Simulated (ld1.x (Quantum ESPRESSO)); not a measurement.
Debugging a pseudopotential input (Er (Z = 68), ld1.x (Quantum ESPRESSO) 7.5)

Command:

```bash
ld1.x < Er.in > Er.out
```

Input:

```
&input
   title='Er', zed=68., rel=1, dft='PZ', iswitch=3,
   config='[Xe] 4f11 5d1 6s2 6p0',
   nld=4, rlderiv=3.60, eminld=-6.0, emaxld=5.0, deld=0.02
 /
 &inputp
   pseudotype=2, tm=.true., lloc=3,
   nlcc=.false.,
   file_pseudopw='Er.UPF', file_wfcaegen='ae.wfc', file_wfcncgen='nc.wfc', file_beta='beta', file_chi='chi'
 /
4
5S  1  0   2.00   0.00  1.45  1.45  0.0
5P  2  1   6.00   0.00  2.40  2.40  0.0
5D  3  2   1.00   0.00  3.30  3.30  0.0
4F  4  3  11.00   0.00  8.00  8.00  0.0
 &test
   configts(1)='4f11 5s2 5p6 5d1 6s2 6p0'
 /
```

Output (end):

```
     s(5D/5D) =  1.000000  <r> =   2.8356  <r2> =   10.1209  r(max) =   1.9022
     s(6S/6S) =  1.000000  <r> =   3.7489  <r2> =   16.0183  r(max) =   3.1361
     s(6P/6P) =  1.000000  <r> =   5.3917  <r2> =   33.6253  r(max) =   4.3951

     ------------------------ End of All-electron run ------------------------

     --------------------- Generating NC pseudopotential ---------------------

      Generating local pot.: lloc=3, matching radius rcloc =   8.0000

      Wfc   5S  rcut= 1.463  Using Troullier-Martins method

      Wfc   5P  rcut= 2.412  Using Troullier-Martins method

      Wfc   5D  rcut= 3.338  Using Troullier-Martins method

       Warning: n=1, l=0 expected 0 nodes, found 1
       Setting wfc to zero for this iteration
       (This warning will only be printed once per wavefunction)

       Warning: n=2, l=1 expected 0 nodes, found 1
       Setting wfc to zero for this iteration
       (This warning will only be printed once per wavefunction)

       Warning: n=2, l=0 expected 1 nodes, found 2
       Setting wfc to zero for this iteration
       (This warning will only be printed once per wavefunction)

     ------------------- End of pseudopotential generation -------------------

     Computing logarithmic derivative in   3.62104

       Warning: n=4, l=3 expected 0 nodes, found 1
       Setting wfc to zero for this iteration
       (This warning will only be printed once per wavefunction)

     [... 2 repeated lines left out ...]
       (This warning will only be printed once per wavefunction)

 %%%%%%%%%%%%%%%%%%%%%%%%%%%%%%%%%%%%%%%%%%%%%%%%%%%%%%%%%%%%%%%%%%%%%%%%%%%%%%
     Error in routine run_pseudo (1):
     Errors in PS-KS equation
 %%%%%%%%%%%%%%%%%%%%%%%%%%%%%%%%%%%%%%%%%%%%%%%%%%%%%%%%%%%%%%%%%%%%%%%%%%%%%%

     stopping ...
```

This input was made by a single change from one that runs to its end. What was changed?

The change: radius of 4F set to 8.00 bohr. The program stops in the test that follows the generation: "run_pseudo: Errors in PS-KS equation".

Run times: of two timed runs behind this (1 unconverged or failed), the shorter lasted 1.5 s of wall time and the longer 3.9 s, on one thread (processor not recorded).
